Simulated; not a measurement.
Consider the isomerisation: `C=C[SiH]([SiH3])Cl` → `C[Si@H]1[SiH2][C@H]1Cl`.

Isolated molecules relaxed with PBE0-D4/def2-TZVP; ΔE leaves out vibrations. CCSD(T)/CBS is the MP2 limit (def2-TZVPP, def2-QZVPP) plus CCSD(T) − MP2 in def2-TZVPP, frozen cores. Each species was taken in one conformer, which may not be the lowest. Close contacts that the SMILES don't draw, and that count in the energies: H···Si 1.62 Å in `C[Si@H]1[SiH2][C@H]1Cl`.

`C=C[SiH]([SiH3])Cl`:

```xyz
12

C    -1.747   -1.250   -1.020
C    -1.173   -0.085   -0.733
Si   -0.182    0.168    0.811
Si    2.046    0.725    0.359
Cl   -0.980    1.737    1.903
H    -1.691   -2.097   -0.342
H    -2.299   -1.412   -1.942
H    -1.263    0.734   -1.444
H    -0.288   -1.061    1.641
H     2.774    0.996    1.626
H     2.715   -0.394   -0.358
H     2.087    1.939   -0.499
```

`C[Si@H]1[SiH2][C@H]1Cl`:

Z-matrix (Å, degrees):
```
Si
Si 1 2.541
C 1 1.845 2 49.8
C 1 1.854 2 126.4 3 97.8
H 1 1.479 2 114.7 3 -105.2
H 1 1.618 2 44.3 3 165.1
H 2 1.529 1 78.4 3 101.0
Cl 3 1.783 1 114.9 2 115.0
H 3 1.085 1 116.9 2 -114.4
H 4 1.093 1 109.8 2 -134.9
H 4 1.091 1 110.1 2 -16.0
H 4 1.092 1 111.1 2 105.0
```

```
                 species  CCSD(T)/def2-TZVPP energy (Eh)
    `C=C[SiH]([SiH3])Cl`                     -1118.13574
`C[Si@H]1[SiH2][C@H]1Cl`                     -1118.06494
```

(1) Work out ΔE.

Largest T1 diagnostic among the species: 0.014.

## Answers

(1) ΔE = (-1118.06494) − (-1118.13574) = 0.07080 Eh = +185.9 kJ/mol. CCSD(T)/CBS gives +185.8 kJ/mol.

From PBE to PBE0 (25 % exact exchange), in def2-TZVPP and without D4, ΔE moves by +8.2 kJ/mol. The D4 term adds −7.0 kJ/mol with B3LYP and −3.2 kJ/mol with PBE0; it sums over pairs of atoms, weighted by their polarisabilities, and B3LYP, whose exchange is more repulsive, gets the larger term.

B3LYP here is the variant with VWN-RPA as its local correlation; programs differ in this.

Wall-clock times of runs on species here (12 atoms): PBE0-D4/def2-TZVPP single point (2 runs), 2.8 to 4.9 s each; MP2/def2-QZVPP single point (2 runs), 21 to 52 s each; PBE0-D4/def2-TZVP relaxation (2 runs), 27 to 56 s each; PBE0-D4/def2-TZVP vibrational analysis, 2.4 min; CCSD(T)/def2-TZVPP single point (2 runs), 1.9 to 4.4 min each. They ran on 4 threads of Arm Neoverse V1 or Intel Xeon Platinum 8581C. The hosts were shared, so the times are rough. The program was a development build.
